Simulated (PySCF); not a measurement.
Au(NCMe)(SMe), C3H6AuNS (singlet state).
Bonds: Au1–N2, Au1–S8, N2–C3, C3–C4, S8–C9. Hydrogens: H5, H6, H7 on C4; H10, H11, H12 on C9.

Computed by this run: PBE0-D3(BJ)/def2-SVP geometry optimisation, gas phase, def2 core potentials past Kr (PySCF); density fitting, grid level 1; the optimiser is geomeTRIC in internal coordinates, started from a GFN2-xTB structure with every atom displaced at random (about 0.03 Å).

Step 0: E = -19211.8710 eV
```
atom  x, y, z in Å  |  force x, y, z in eV/Å
Au1     0.3030   -0.6576   -0.8850   -0.208   0.354  -1.597
N2      0.2394   -0.6051    1.0390   -0.101  -0.241  -2.058
C3      0.2037   -0.6182    2.1684    1.030   0.175   3.558
C4      0.3729   -0.6252    3.6094   -5.008  -0.382  -0.602
H5      0.7824   -1.5464    3.9351    0.864  -1.115   0.473
H6     -0.7625   -0.6258    3.9872    2.280   0.018  -0.322
H7      0.8176    0.2456    3.9973    1.035   1.358   0.497
S8      0.2951   -0.6045   -3.1645    0.113  -0.367   0.122
C9     -0.4363    1.0210   -3.5556    0.425  -1.000  -1.253
H10    -1.4523    1.0992   -3.2044   -0.601   0.264   0.397
H11    -0.4655    1.0332   -4.6730    0.028   0.203   0.556
H12     0.2180    1.8011   -3.2029    0.143   0.732   0.229
```

Step 1: E = -19212.3260 eV
```
atom  x, y, z in Å  |  force x, y, z in eV/Å
Au1     0.2799   -0.6138   -0.9375   -0.069   0.139  -0.317
N2      0.2533   -0.6078    1.0747   -0.101  -0.132   0.269
C3      0.2245   -0.6306    2.2289    0.342   0.075  -0.018
C4      0.3069   -0.6498    3.6759   -0.652  -0.081  -0.073
H5      0.7874   -1.5813    4.0037    0.211   0.083   0.038
H6     -0.7104   -0.6442    4.1020    0.049   0.028  -0.038
H7      0.8289    0.2429    4.0430    0.194  -0.060   0.012
S8      0.2971   -0.6155   -3.2139   -0.034   0.059   0.119
C9     -0.4294    1.0132   -3.6386    0.087  -0.284  -0.097
H10    -1.4572    1.1138   -3.2653    0.019   0.073   0.070
H11    -0.4646    1.0505   -4.7373    0.014   0.025  -0.017
H12     0.1991    1.8399   -3.2846   -0.060   0.076   0.051
```

Problem. Estimate the geometry and energy of step 2. (The exact step hangs on the optimiser's Hessian estimate; all steps are aligned on step 1, rigid shifts and turns removed.)

Solution. E = -19212.3471 eV, largest force 0.196 eV/Å
```
atom  x, y, z in Å  |  force x, y, z in eV/Å
Au1     0.2693   -0.5864   -0.9419   -0.011   0.045  -0.048
N2      0.2650   -0.6043    1.0849   -0.077  -0.069   0.167
C3      0.2445   -0.6319    2.2392    0.132   0.036  -0.126
C4      0.2905   -0.6583    3.6856   -0.023  -0.026  -0.035
H5      0.7960   -1.5775    4.0175    0.034   0.052   0.017
H6     -0.7234   -0.6467    4.1055   -0.083   0.012  -0.001
H7      0.8382    0.2219    4.0535    0.027  -0.043   0.020
S8      0.2896   -0.6131   -3.2086   -0.017   0.034   0.021
C9     -0.4288    1.0071   -3.6547    0.025  -0.077  -0.013
H10    -1.4541    1.1215   -3.2756    0.011   0.019   0.000
H11    -0.4614    1.0415   -4.7536    0.000   0.008  -0.007
H12     0.1900    1.8436   -3.3008   -0.018   0.009   0.005
```

The energy changes by -0.0210 eV. The first-order estimate −F·Δx gives -0.0337 eV and the mean of the old and new forces, exact on a quadratic surface, -0.0209 eV. The step makes an angle of 60° with the force vector and moves no atom by more than 0.030 Å.

What follows is the cost of the whole optimisation. On one thread, Arm Neoverse V2 (aarch64), on a shared host, this took 61 s of wall time and 0.53 GiB of memory at its peak.
